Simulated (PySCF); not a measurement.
Gd(CN)3 relaxed at several levels

Computed with PySCF 2.14.0, def2-SVP on the ligands, density fitting, scalar-relativistic core potentials, no spin-orbit coupling, vacuum. Each row is relaxed at its own level from the same template. Distances are means of the shortest metal–ligand contacts, charges and spins Mulliken's; removal energies are rigid, with the ligand's formal charge and no counterpoise, so too large; for an anion taken off a cation in vacuum most of it is the attraction of opposite charges, and multiply charged cations can part far more cheaply with an electron moved from ligand to metal. lcecp potentials hold a fixed number of 4f electrons in the core, out of states, spins and gaps.

| level | basis on the metal | point group | M–CN (Å) | charge on M (e) | removal of one CN (eV) | strongest infrared band, degenerate modes summed (cm⁻¹) | unstable modes (below −25 cm⁻¹) |
| --- | --- | --- | --- | --- | --- | --- | --- |
| PBE0 | lcecp-1-SVP with ECP53 | D3h | 2.371 | 1.44 | 8.83 | 368 | 0 (lowest -20 cm⁻¹, within noise) |

Task: What does the calculation give for PBE, lcecp-1-SVP with ECP53?

Result: point group: D3h, M–CN (Å): 2.371, charge on M (e): 1.23, removal of one CN (eV): 8.82, unstable modes (below −25 cm⁻¹): 1 (soft).
```xyz
7

Gd    0.0000    0.0000    0.0000
C     2.3705    0.0000    0.0000
N     3.5513    0.0000    0.0000
C    -1.1852    2.0529    0.0000
N    -1.7757    3.0755    0.0000
C    -1.1852   -2.0529    0.0000
N    -1.7757   -3.0755    0.0000
```

Members with unstable modes aren't minima as they stand: saddle points kept by symmetry or, where the modes are soft, flat surfaces and noise. One start shape was tried for each, so a minimum needn't be the lowest isomer.

Timing: 8 timed runs behind this (inputs of 7 atoms) needed 1.1 to 59 s of wall time each (median 24 s), on 2 threads of AMD EPYC 7R43 (Zen 3) or Arm Neoverse V1. The hosts were shared with other jobs, which can slow a run.
